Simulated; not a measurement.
`C[SiH2][AlH][OH]` → `[CH2]` (triplet) + `[OH][AlH][SiH3]` at 500 K and 1 bar (formal loss of a carbene).

Computed with an electronic-structure code on PBE0-D4/def2-TZVP structures; ΔE is electronic, products minus reactants. CBS: MP2 limit from def2 TZ/QZ plus the TZ coupled-cluster correction, frozen cores. This one scheme is used for every species. Triplets are unrestricted, without spin–orbit coupling. One conformer a species, not always the lowest.

| species | CCSD(T)/CBS energy (Eh) | H − E (kJ/mol) | S (J/(mol·K)) |
| --- | --- | --- | --- |
| `C[SiH2][AlH][OH]` | -648.58826 | 246.2 | 436.7 |
| `[CH2]` (triplet) | -39.09499 | 62.7 | 213.9 |
| `[OH][AlH][SiH3]` | -609.31389 | 158.7 | 387.3 |

H − E and S are ideal-gas, rigid-rotor, harmonic terms from PBE0-D4/def2-TZVP, for one conformer and one mirror image of each species, with the whole ground term of open shells counted as degenerate. 1 Eh = 2625.50 kJ/mol, R = 8.31446 J/(mol·K).

Task: By hand: ΔE, ΔH, ΔS and ΔG.

Result: ΔE = (-39.09499) + (-609.31389) − (-648.58826) = 0.17938 Eh = 471.0 kJ/mol. Δ(H − E) = 62.7 + 158.7 − 246.2 = -24.8, so ΔH = 446.2 kJ/mol. ΔS = 213.9 + 387.3 − 436.7 = 164.5 J/(mol·K). ΔG = 446.2 − 500 × (164.5)/1000 = 363.9 kJ/mol.

Task: By hand: the equilibrium constant, and the temperature at which ΔG would vanish if ΔH and ΔS stayed fixed.

Result: log₁₀ K = −ΔG/(RT ln 10) = -38.0. ΔG = 0 at ΔH/ΔS = 2712 K, far beyond where these terms or the molecules hold.

The number of gas molecules changes by +1, which sets the sign of ΔS. A doubt of 5 kJ/mol in ΔE shifts log₁₀ K by 0.5 here. Other conformers and mirror images would add mixing entropy, several J/(mol·K) or more a flexible species. Modes under 60 cm⁻¹, often nearly free rotors, make the harmonic entropy too high. A triplet takes part, so the spin changes. These are equilibria of isolated gas molecules and say nothing of rates. Largest T1 diagnostic: 0.014 (customary marks: 0.02 for closed shells, 0.045 for open ones).

Wall times of runs on species here (3 to 11 atoms): PBE0-D4/def2-TZVP relaxation (3 runs), 2.4 to 29 s each; PBE0-D4/def2-TZVP vibrational analysis (3 runs), 1.9 s to 2.4 min each. They ran on 2 threads of various AMD EPYC, Arm Neoverse and Intel Xeon processors. The hosts were shared, so the times are rough. The program was a development build.
